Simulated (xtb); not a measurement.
xtb input (GFN1-xTB):

```bash
xtb mol.xyz --gfn 1 --opt tight --chrg 0 --uhf 0
```
mol.xyz:
```
5

F     -0.92925186     1.15465576    -0.28867094
C     -0.47716006     0.04464233     0.31775044
F     -1.09408911    -1.01463247    -0.23142999
Cl     1.28023052    -0.09512174     0.08181567
H     -0.69088967     0.08900590     1.38353929
```

Output:

```
           -------------------------------------------------
          |                Calculation Setup                |
           -------------------------------------------------

           -------------------------------------------------
          |                 G F N 1 - x T B                 |
           -------------------------------------------------

        Reference                      10.1021/acs.jctc.7b00118
      * Hamiltonian:
        H0-scaling (s, p, d)           1.850000    2.250000    2.000000
        zeta-weighting                 0.000000
      * Dispersion:
        s8                             2.400000
        a1                             0.630000
        a2                             5.000000
        s9                             0.000000
      * Repulsion:
        kExp                           1.500000
        rExp                           1.000000
      * Coulomb:
        alpha                          2.000000
        third order                    atomic
        anisotropic                    false
      * Halogen bond correction:
        rad-scale                      1.300000
        damping                        0.440000

          ...................................................
          :                      SETUP                      :
          :.................................................:
          :  # basis functions                  24          :
          :  # atomic orbitals                  23          :
          :  # shells                           11          :
          :  # electrons                        26          :
          :  # halogen bonds                     0          :
          :  max. iterations                   250          :
          :  Hamiltonian                  GFN1-xTB          :
          :  restarted?                      false          :
          :  GBSA solvation                  false          :
          :  PC potential                    false          :
          :  electronic temp.          300.0000000     K    :
          :  accuracy                    1.0000000          :
          :  -> integral cutoff          0.2500000E+02      :
          :  -> integral neglect         0.1000000E-07      :
          :  -> SCF convergence          0.1000000E-05 Eh   :
          :  -> wf. convergence          0.2000000E-04 e    :
          :  Broyden damping             0.4000000          :
          :  net charge                          0          :
          :  unpaired electrons                  0          :
          ...................................................

 iter      E             dE          RMSdq      gap      omega  full diag
   1    -17.1553965 -0.171554E+02  0.581E+00    7.50       0.0  T
   2    -17.2248410 -0.694445E-01  0.338E+00    6.76       1.0  T
   3    -17.2258175 -0.976526E-03  0.173E+00    6.87       1.0  T
   4    -17.2259873 -0.169773E-03  0.976E-02    6.81       1.0  T
   5    -17.2260125 -0.251999E-04  0.531E-02    6.83       1.0  T
   6    -17.2260275 -0.149994E-04  0.560E-03    6.82       8.0  T
   7    -17.2260277 -0.155358E-06  0.290E-04    6.82     154.0  T
[...]
         :: HOMO-LUMO gap              7.061979598118 eV    ::
         ::.................................................::
         :: SCC energy               -17.227977208475 Eh    ::
         :: -> electrostatic           0.043424865996 Eh    ::
         :: repulsion energy           0.040996174561 Eh    ::
         :: dispersion energy         -0.000960439986 Eh    ::
         :: halogen bond corr.         0.000000000000 Eh    ::
         :: add. restraining           0.000000000000 Eh    ::
         :: total charge              -0.000000000000 e     ::
         :::::::::::::::::::::::::::::::::::::::::::::::::::::

           -------------------------------------------------
          |                Property Printout                |
           -------------------------------------------------

    * Orbital Energies and Occupations

         #    Occupation            Energy/Eh            Energy/eV
      -------------------------------------------------------------
         1        2.0000           -0.9474468             -25.7813
         2        2.0000           -0.9066699             -24.6717
         3        2.0000           -0.9002764             -24.4978
         4        2.0000           -0.7023326             -19.1114
         5        2.0000           -0.6559465             -17.8492
         6        2.0000           -0.6381135             -17.3640
         7        2.0000           -0.6363206             -17.3152
         8        2.0000           -0.5801753             -15.7874
         9        2.0000           -0.5663184             -15.4103
        10        2.0000           -0.5628446             -15.3158
        11        2.0000           -0.5230185             -14.2321
        12        2.0000           -0.4918781             -13.3847
        13        2.0000           -0.4867799             -13.2460 (HOMO)
        14                         -0.2272569              -6.1840 (LUMO)
        15                         -0.1396722              -3.8007
        16                         -0.1003424              -2.7305
        17                         -0.0889636              -2.4208
        18                         -0.0733154              -1.9950
        19                         -0.0729931              -1.9862
        20                          0.0289224               0.7870
        21                          0.0520707               1.4169
        22                          0.1593601               4.3364
        23                          0.2631918               7.1618
      -------------------------------------------------------------
                  HL-Gap            0.2595230 Eh            7.0620 eV
             Fermi-level           -0.3570184 Eh           -9.7150 eV

  Mulliken/CM5 charges         n(s)   n(p)   n(d)
     1F    -0.24438 -0.27007   1.812  5.433  0.000
     2C     0.51201  0.50271   1.031  2.457  0.000
     3F    -0.24438 -0.27007   1.812  5.433  0.000
     4Cl   -0.07962 -0.07930   1.944  5.153 -0.017
     5H     0.05638  0.11673   0.944  0.000  0.000

Wiberg/Mayer (AO) data.
largest (>0.10) Wiberg bond orders for each atom

 ---------------------------------------------------------------------------
     #   Z sym  total        # sym  WBO       # sym  WBO       # sym  WBO
Note: The following floating-point exceptions are signalling: IEEE_DENORMAL
normal termination of xtb
 ---------------------------------------------------------------------------
     1   9 F    1.063 --     2 C    0.948
     2   6 C    3.807 --     4 Cl   0.957     5 H    0.955     1 F    0.948
                             3 F    0.948
     3   9 F    1.063 --     2 C    0.948
     4  17 Cl   1.058 --     2 C    0.957
     5   1 H    1.028 --     2 C    0.955
 ---------------------------------------------------------------------------

Topologies differ in total number of bonds
Writing topology from bond orders to xtbtopo.mol

 dipole moment from electron density (au)
     X       Y       Z
   0.0715   0.0141   0.7408  total (Debye):    1.892

           -------------------------------------------------
          |                Geometry Summary                 |
           -------------------------------------------------

      molecular mass/u    :       86.4684206
   center of mass at/Å    :        0.0075663      -0.0012094      -0.0240461
  moments of inertia/u·Å² :        0.4894807E+02   0.1041452E+03   0.1437706E+03
rotational constants/cm⁻¹ :        0.3443983E+00   0.1618667E+00   0.1172537E+00

 * 4 selected distances

     #   Z          #   Z                                           value/Å
     1   9 F        2   6 C                                       1.3369169
     2   6 C        3   9 F                                       1.3369169
     2   6 C        4  17 Cl                                      1.7487088 (max)
     2   6 C        5   1 H                                       1.0974895 (min)

 * 3 distinct bonds (by element types)

   Z      Z             #   av. dist./Å        max./Å        min./Å
   1 H    6 C           1     1.0974895     1.0974895     1.0974895
   6 C    9 F           2     1.3369169     1.3369169     1.3369169
   6 C   17 Cl          1     1.7487088     1.7487088     1.7487088

optimized geometry written to: xtbopt.xyz

           -------------------------------------------------
          | TOTAL ENERGY              -17.187941473901 Eh   |
          | GRADIENT NORM               0.000117956321 Eh/α |
          | HOMO-LUMO GAP               7.061979598118 eV   |
           -------------------------------------------------

------------------------------------------------------------------------
------------------------------------------------------------------------
 total:
 SCF:
 ANC optimizer:
```
